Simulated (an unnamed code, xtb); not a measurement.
# Two structures of FH2NPZn+

We compare a, a singlet given by its coordinates, with b, a singlet given by its coordinates. Both are isolated ions in the gas phase, relaxed with BLYP-D3(BJ)/def2-SVP.

a (Å):

```tsv
atom	x (Å)	y (Å)	z (Å)
F	-0.4178	3.3785	-1.9918
N	-0.4532	1.5708	-0.2131
P	-0.4233	1.7870	-1.8127
Zn	-0.4743	-0.1236	0.8088
H	-0.4630	2.4292	0.3751
H	-0.4907	-1.4101	1.6020
```

Close contacts (Å): F1–P3 1.60, N2–P3 1.61, N2–Zn4 1.98, N2–H5 1.04, Zn4–H6 1.51.

b (Å):

```yaml
atoms:
  - { symbol: F, position_ang: [0.1134, 0.3268, -1.6254] }
  - { symbol: N, position_ang: [-1.2387, 1.8130, -0.1616] }
  - { symbol: P, position_ang: [-0.5206, 0.3204, -0.1429] }
  - { symbol: Zn, position_ang: [1.9549, 0.5121, 1.0056] }
  - { symbol: H, position_ang: [-1.0775, 2.5252, -0.8900] }
  - { symbol: H, position_ang: [-1.8887, 2.0953, 0.5855] }
```

Close contacts (Å): F1–P3 1.61, N2–P3 1.66, P3–Zn4 2.74, N2–H5 1.03, N2–H6 1.03.

Runs give these differences E(b) − E(a): GFN2-xTB −12.6 kcal/mol; HF/STO-3G −17.0 kcal/mol (at GFN2-xTB geometries); r2SCAN-D4/def2-SVP +1.9 kcal/mol (at GFN2-xTB geometries).

Question: Estimate which is lower in electronic energy at CCSD(T)/def2-TZVP, and by roughly how much.

Answer: The CCSD(T)/def2-TZVP calculation puts structure a lower, by 3.2 kcal/mol.

Level by level:

| level | geometry | E(b) − E(a) (kcal/mol) | departure from the last row (kcal/mol) | job, with rough time for the two |
| --- | --- | --- | --- | --- |
| GFN2-xTB | GFN2-xTB | −12.6 | −15.9 | optimisation |
| HF/STO-3G | GFN2-xTB | −17.0 | −20.3 | single point, 1.2 s |
| r2SCAN-D4/def2-SVP | GFN2-xTB | +1.9 | −1.3 | single point, 3.5 s |
| BLYP-D3(BJ)/def2-SVP | BLYP-D3(BJ)/def2-SVP | −4.2 | −7.4 | optimisation, 14 s |
| HF/def2-TZVP | BLYP-D3(BJ)/def2-SVP | +3.1 | −0.1 | part of the CCSD(T) run |
| MP2/def2-TZVP | BLYP-D3(BJ)/def2-SVP | +5.7 | +2.4 | part of the CCSD(T) run |
| CCSD(T)/def2-TZVP | BLYP-D3(BJ)/def2-SVP | +3.2 |  | single point, 77 s |

GFN2-xTB, HF/STO-3G, BLYP-D3(BJ)/def2-SVP put the two in the other order. The largest departure from CCSD(T)/def2-TZVP is that of HF/STO-3G, 20.3 kcal/mol.

With harmonic frequencies from BLYP-D3(BJ)/def2-SVP (ideal gas, rigid rotor, one conformer each, 600 K, 1 atm): on the last row, ΔE + ΔZPE = +6.0, ΔH = +5.9, ΔG = +5.5 kcal/mol.

The correlated steps freeze 12 core orbitals; the last core shell of Zn is correlated, in a basis made for valence electrons. Mirror images aren't counted in ΔG. Run with the unnamed code, xtb 6.7.1; the last row on 2 threads of Intel(R) Xeon(R) Platinum 8375C CPU @ 2.90GHz (Ice Lake) on a shared host.
